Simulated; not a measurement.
Problem. The bohrium ion Bh7+ is in [Rn] 5f14. Calculated with a radial shooting solver on a logarithmic mesh with Libxc functionals: scalar-relativistic Kohn-Sham, BLYP, spin-polarised, spherical densities, finite nucleus; Fermi nuclear charge, rms radius of each element as measured or else 0.836 A^(1/3) + 0.57 fm. Open shells are filled with parallel spins first. One electron is removed from 6s, 6p, 5d, 5f in turn, with full relaxation. Which removal costs least, and what does each cost?

Solution. 5f 133.77 eV; 6p 135.34 eV; 6s 192.73 eV; 5d 304.70 eV. The 5f electron leaves first.

Cost: 5 timed runs behind this took 0.42 to 0.44 s of wall time each (median 0.42 s), on one thread (processor not recorded).
